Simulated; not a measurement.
Total energies of CH3Al2I, SMILES `[I][Al]1[CH2][AlH]1`.

Cartesian coordinates in Å:
```
I -2.792 -1.812 1.551
Al -0.909 -0.346 0.859
C 0.149 -0.178 -0.782
Al 1.114 0.955 0.489
H 0.445 -0.785 -1.638
H -0.579 0.600 -1.136
H 2.573 1.566 0.657
```

Charge 0, multiplicity 1. Correlated methods include outer-core shells of I, which these sets cover unevenly. I: def2 effective core potential. All single points use the PBE0-D4/def2-TZVP geometry. Basis def2-TZVPP.

RPA on PBE orbitals: Hartree–Fock energy of these orbitals -820.09342 Eh, correlation -1.18237 Eh (frozen core).

```csv
functional,energy without D4 (Eh),D4 term (kJ/mol)
LDA (SPW92),-819.62241,–
revPBE,-822.43928,-37.0
BLYP,-822.44164,-33.2
r2SCAN,-822.55140,-3.7
B97M-V,-822.38594,–
PBE0,-822.24994,-13.9
B3LYP,-822.65241,-26.3
r2SCAN0,-822.51233,-4.6
HSE06 (plane-wave form),-822.23419,-13.3
BHLYP,-822.43761,-25.5
CAM-B3LYP,-822.49382,-14.7
LC-ωPBE,-822.34368,–
ωB97X-V,-822.40361,–
ωB97M-V,-822.43851,–
```

**Question.** Give the same for PBE, r2SCANh, B2PLYP, PBE-QIDH. (Best estimate.)

**Answer.** The program gave:
| functional | energy without D4 (Eh) | D4 term (kJ/mol) |
| --- | --- | --- |
| PBE | -822.17409 | -16.0 |
| r2SCANh | -822.53542 | -4.1 |
| B2PLYP | -822.07270 | – |
| PBE-QIDH | -821.91115 | – |

B3LYP takes the VWN-RPA correlation (the form of Gaussian; ORCA's B3LYP/G). HSE06 is the plane-wave form, built on full-range PBE exchange. The double hybrids freeze the cores in their second-order part.

LC-ωPBE has ω = 0.4 bohr⁻¹.

Wall-clock times of runs on this molecule (7 atoms): LC-wPBE/def2-TZVPP single point, 4 s; PBE0-D4/def2-TZVPP single point, 4.4 s; wB97X-V/def2-TZVPP single point, 13 s; wB97M-V/def2-TZVPP single point, 18 s; PBE0-D4/def2-TZVP relaxation, 54 s; PBE0-D4/def2-TZVP vibrational analysis, 2.8 min. They ran on 2 threads of Arm Neoverse V1. The hosts were shared, so the times are rough. The program was a development build.
